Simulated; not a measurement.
Q: The table gives one normalised radial function P(r) = r R(r) (large component) of Md28+ in [Xe] 4f14 5d5 (r in bohr). All-electron calculation, Dirac Kohn-Sham, BLYP, spin-unpolarised, spherical densities, finite nucleus; open shells fill j = l - 1/2 first; Fermi nuclear charge, rms radius 5.89 fm (estimated from 0.836 A^(1/3) + 0.57 fm). Program: a radial shooting solver on a logarithmic mesh with Libxc functionals.

r           P
0.001429   0.2624
0.00186    0.2953
0.002422   0.3253
0.003154   0.3477
0.004107   0.3561
0.005348   0.3414
0.006963   0.2930
0.009067   0.2005
0.01181    0.0578
0.01537   -0.1287
0.02002   -0.3302
0.02607   -0.4862
0.03394   -0.5082
0.0442    -0.3139
0.05755    0.0972
0.07494    0.5560
0.09758    0.7257
0.1271     0.3213
0.1654    -0.5027
0.2154    -1.0258
0.2805    -0.5522
0.3653     0.6927
0.4756     1.6161
0.6193     1.4951
0.8064     0.7593
1.05       0.2080
1.367      0.0277
1.78       0.0015

Which n and l does it have? It may be an empty orbital.

A: n = 5, l = 0: the number of nodes gives n - l - 1 = 4, the rise at small r points to l (this Dirac orbital starts outside the nucleus as r^gamma with gamma = sqrt((l + 1)^2 - (Z/c)^2) = 0.68; the j = 1/2 orbital of l + 1 starts with the same power, but with a smaller coefficient, and then steepens), and the extent must fit the shell. The curve is that of 5s1/2. 5s1/2: eigenvalue -1163.3 eV, 4 radial nodes at r = 0.0129, 0.0545, 0.142, 0.318 bohr, <r> = 0.535 bohr, 90 % of the charge inside 0.748 bohr.

Run time: the calculation behind this took 0.14 s of wall time on one thread (processor not recorded).
